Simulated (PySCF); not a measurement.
## NaAt, CCSD(T): how much the basis matters

PySCF, RHF reference; singlet, unpaired electrons none; De to Na + At without counterpoise correction. Frozen cores follow the default of each basis and core potential.

| basis | relativity | functions | Re (Å) | ωe (cm⁻¹) | De (eV) | frozen orbitals |
| --- | --- | --- | --- | --- | --- | --- |
| def2-SVP | scalar-relativistic core potentials | 41 | 2.842 | 231 | 2.87 | 5 |
| def2-SVPD | scalar-relativistic core potentials | 53 | 2.868 | 223 | 2.98 | 5 |
| aug-cc-pVDZ/aug-cc-pVDZ-PP | scalar-relativistic core potentials | 59 | 2.871 | 221 | 2.96 | 5 |

Problem. How does each smaller set differ from the one with most functions, aug-cc-pVDZ/aug-cc-pVDZ-PP?

Solution. def2-SVP: -2.9 pm, +4.5 % in ωe, -0.09 eV in De; def2-SVPD: -0.3 pm, +0.9 % in ωe, +0.02 eV in De. All at CCSD(T); the set with most functions is neither the basis-set limit nor always the best.

Correlated steps freeze 5 core orbitals. Correlated levels converge slowly with the basis: in double zeta they bind strong bonds too weakly, by up to about 1 eV, and carry superposition errors of some tenths. These are scalar-relativistic numbers at best; spin–orbit coupling would shift them, the dissociation energy most. Where the molecule has an RHF reference, its open-shell atoms are computed with UHF.
